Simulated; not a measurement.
Input file for C₂H₆ClInN, SMILES `[CH2][N](C)[InH][Cl]` radical:

```yaml
crystal:
  periodic: [false, false, false]
  atoms:
    - {symbol: C, position_ang: [0.075315, 1.328653, 0.424895]}
    - {symbol: N, position_ang: [-0.077482, 0.099283, 0.187765]}
    - {symbol: C, position_ang: [-1.398520, -0.485058, 0.195847]}
    - {symbol: In, position_ang: [1.781224, -1.329532, -0.251925]}
    - {symbol: Cl, position_ang: [3.289621, 0.548472, -0.364050]}
    - {symbol: H, position_ang: [-0.776026, 1.978762, 0.644305]}
    - {symbol: H, position_ang: [1.080770, 1.744785, 0.403781]}
    - {symbol: H, position_ang: [-1.435157, -1.278180, 0.946189]}
    - {symbol: H, position_ang: [-2.177372, 0.253125, 0.409644]}
    - {symbol: H, position_ang: [-1.587818, -0.945259, -0.776438]}
    - {symbol: H, position_ang: [1.225444, -1.915062, -1.820014]}
basis:
  gaussian: {orbitals: def2-SVP}
magnetization: {spin_polarized: true, initial_magnetization: 1}
correlation: {method: ccsd_t}
scf: {omitted_lower_state_checks: [cluster_reference]}
```

```sh
$ dft run in.yaml --threads 2 --pin off --events-out ev --progress --plain --max-ram 22528MiB --backend cuda --devices 0, --max-vram 18GiB
```

Output of the program, abridged:

```
Functional definition: HF
1240 factors; integrals over basis functions are off by at most 1.6e-3 eV
mean field evaluation 1: about -21281.1826 eV, gradient 1.8e1 eV
mean field evaluation 2: about -21281.1996 eV, gradient 1.8e1 eV
mean field evaluation 4: about -21283.7134 eV, gradient 3.1e0 eV
mean field evaluation 8: about -21283.8001 eV, gradient 1.7e-1 eV
mean field evaluation 16: about -21283.5631 eV, gradient 1.9e0 eV
mean field -21283.80179604 eV, -782.1652893255 hartree, gradient 2.1e-6 eV, S^2 0.761949; 3 other end points of the search recorded, 0 dependent functions left out
12 core orbitals not correlated: weight in the atoms' cores, before any rotation towards them, 1.000 or more for the frozen orbitals, at most 0.000 for the correlated occupied ones
reference -21283.80179604 eV, -782.1652893255 hartree; 20, 19 occupied and 84, 85 virtual orbitals, 1240 factors
second order -17.70682513 eV of doubles, -0.00000000 eV of singles
cycle   1  -18.58467248 eV  change   -8.8e-1 eV  update   1.0e-1
cycle   2  -19.14014747 eV  change   -5.6e-1 eV  update   3.5e-2
cycle   3  -19.26591337 eV  change   -1.3e-1 eV  update   1.8e-2
cycle   4  -19.26154967 eV  change    4.4e-3 eV  update   5.9e-3
cycle   5  -19.26149441 eV  change    5.5e-5 eV  update   2.8e-3
cycle   6  -19.26138642 eV  change    1.1e-4 eV  update   1.2e-3
cycle   7  -19.26150240 eV  change   -1.2e-4 eV  update   5.4e-4
cycle   8  -19.26169442 eV  change   -1.9e-4 eV  update   2.2e-4
cycle   9  -19.26168744 eV  change    7.0e-6 eV  update   8.3e-5
cycle  10  -19.26165040 eV  change    3.7e-5 eV  update   3.6e-5
perturbative correction -0.59836282 eV, -0.0219894280 hartree
Total energy: -21303.66180927 eV, -782.8951313499 hartree
Checks for a lower state left out: cluster_reference
```

It took 4.5 s on 2 threads of an AMD EPYC 7R13 on a shared host and a share of an NVIDIA H100 80 GB, with 0.91 GiB of host memory at the peak.

Correlation energy per correlated electron: -0.509 eV. T1 diagnostic: 0.0128.
